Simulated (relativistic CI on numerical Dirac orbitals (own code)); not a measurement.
# One change at a time: Lv VI

Base calculation: Dirac-Coulomb-Breit CI, separate exchange-only KLI orbitals for each configuration, model QED, valence Slater integrals scaled by 0.85, P86 correlation energy added to each configuration.

CI space (outside the closed core [Rn] 5f14): 6d¹⁰7s, 6d⁹7s², 6d¹⁰7p, 6d¹⁰7d, 6d⁹7s6f, 6d⁹7s7p, 6d¹⁰7f, 6d¹⁰8s, 6d¹⁰6f, 6d¹⁰8p. Double excitations out of closed p, d and f shells are left out; levels of such configurations are missing from the list, as are those of other unlisted configurations, and high levels can miss mixing partners.

The lowest level and the first level of each name with at least 55 % of one term (blank where a level has no safe partner in the second run):

```csv
Level,Base (cm⁻¹),Shift (cm⁻¹)
6d¹⁰7s ²S1/2,0,0
6d⁹7s² ²D5/2,57566,-2101
6d⁹7s² ²D3/2,100614,-2101
6d¹⁰7p ²P°1/2,104310,-3276
6d⁹7s7p ⁴F°3/2,189397,-5005
6d¹⁰7p ²P°3/2,197491,-3450
6d⁹7s7p ⁴D°1/2,207959,-5012
6d⁹7s7p ⁴F°9/2,239091,-5029
6d⁹7s7p ⁴D°7/2,247738,-5028
6d⁹7s7p ²P°1/2,252552,-5030
6d⁹7s7p ²F°7/2,261572,-5004
6d⁹7s7p ⁴P°1/2,282760,-5029
6d¹⁰8s ²S1/2,308370,-5492
6d¹⁰7d ²D3/2,311194,-5701
```

At this charge configurations can still be misplaced by up to about 7 % of their energy. Levels and lines within the n = 5 or 6 shells can be off by up to 10 % or somewhat more, and those that change n by about 2 %, since core polarisation is missing.

One thing was changed in a second run, which moved the levels as shown. Which?
A. valence Slater integrals scaled by 0.75
B. configuration mixing switched off
C. Breit term removed
D. one mean potential for all configurations
E. QED terms removed
F. no correlation estimate

F. No correlation estimate. A correlation estimate moves all levels of a configuration together before mixing; mixed levels move by a weighted share.

LS names give the leading component of a level, which can be under half, so a name can repeat, a term be missing and a line seem to break the LS rules.

Two timed runs behind this took 2.2 s of wall time each, on one thread of Arm Neoverse N1. The hosts were shared with other jobs.
